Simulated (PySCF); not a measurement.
Property card for Cu(AsMe3)H, `[H][Cu]<-[As](C)(C)C`

Species: Cu(AsMe3)H, C3H10AsCu (singlet state).
Bonds: Cu1–As2, As2–C3, As2–C4, As2–C5. Hydrogens: H15 on Cu1; H6, H7, H8 on C3; H9, H10, H11 on C4; H12, H13, H14 on C5.

**PBE0-D3(BJ)/def2-SVP geometry optimisation, gas phase (PySCF)**

```yaml
Point_group: C3v
Rotational_constants_A_B_C: 3.318, 1.239, 1.238 GHz
```

**CAM-B3LYP/def2-SVPD ground state, ΔSCF and vertical TDDFT (core frozen in the response) (PySCF)**

```yaml
Dipole_moment: 7.01 D
HOMO_energy: -7.07 eV
LUMO_energy: 0.44 eV
HOMO–LUMO_gap: 7.51 eV
Lowest_singlet_excitation: 4.48 eV (277 nm, f = 0.142 summed over 2 states within 0.01 eV)
Strongest_line_among_the_15_lowest_singlet_transitions: S1/S2 at 4.48 eV (277 nm, f = 0.142 summed over these states)
Lowest_triplet_excitation_Tamm–Dancoff: 3.94 eV
Static_isotropic_polarisability: 98.5 au
Vertical_ionisation_energy: 7.91 eV
Electronic_spatial_extent_⟨r²⟩_about_the_centre_of_nuclear_charge: 1107 bohr²
```

B3LYP/pcSseg-1 (pcSseg-2 on Cu) ground state and GIAO shieldings, non-relativistic (PySCF):

```yaml
13C_chemical_shifts_computed_TMS_as_zero_by_class: 13.8 (C3/C4/C5) ppm
1H_chemical_shifts_computed_TMS_as_zero_by_class: 2.45 (H15), 0.96 (H6/H7/H8/H9/H10/H11/H12/H13/H14) ppm
```

**PBE/pcJ-1 As:pcSseg-1 Cu:pcSseg-1 indirect spin-spin coupling, non-relativistic, gas phase; spin–dipole term left out (PySCF)**

```yaml
Largest_of_the_computed_one-bond_spin–spin_couplings_means_over_like_bonds: 13C–1H +129.4 (C3–H6 and 8 like it) Hz
```

From delta-SCF UKS SCAN, pcX-2 on the ionised atom (unc-x2c-TZVPall on a metal), pcseg-1 elsewhere, spin-free X2C; 2p3/2 from a spin–orbit splitting computed afterwards within the 2p shell (PySCF):

```yaml
Core_binding_energies: C1s 290.8 (C3/C4/C5), Cu2p3/2 937.2 (Cu1) eV
```

Monoisotopic mass (most abundant isotopes): 183.9294 u.

The rotational constants are those of a prolate symmetric top; the small spread among constants that symmetry makes equal is optimisation noise. S1 lies 3.03 eV below the HOMO–LUMO gap. With B = h/(8π²I), that is 505.379 GHz u Å² over I, the principal moments of inertia are 152.3, 408.0 and 408.2 u Å² (most abundant isotopes). The ΔSCF ionisation energy exceeds −ε(HOMO) by 0.84 eV with CAM-B3LYP. In wavenumbers S1 is 36100 cm⁻¹ (1 eV = 8065.54 cm⁻¹). The dipole matches unit charges of opposite sign 1.46 Å apart (1 e·Å = 4.8032 D). The principal polarisabilities are 93.6, 93.6 and 108.4 au; their mean is the isotropic value. The largest Löwdin shares of the HOMO are 0.58 on Cu1, 0.36 on H15 and 0.04 on As2.

 Metal 2p energies of this one-determinant scheme are less reliable than its 1s energies. Relativistic effects, spin–orbit coupling among them, are left out (core-ionisation runs apart) although an element past zinc is present. Atoms bound to As lack the heavy atom's spin–orbit term in their shielding, so their NMR values are less reliable. NMR classes are plain means over equivalent atoms (diastereotopic ones count apart unless rotation or inversion swaps them), as if these changed places fast; in this geometry the members of some classes differ.

Cost: 5 timed runs behind this (inputs of 15 atoms) needed 27 s to 2 min of wall time each (median 63 s), on one thread of Arm Neoverse V1. Among them: B3LYP/pcSseg-1 Cu:pcSseg-2 NMR shielding, 34 s; PBE0-D3(BJ)/def2-SVP geometry optimisation, 82 s; TDDFT CAM-B3LYP/def2-SVPD, 2 min. This isn't a like-for-like benchmark. The hosts were shared with other jobs.
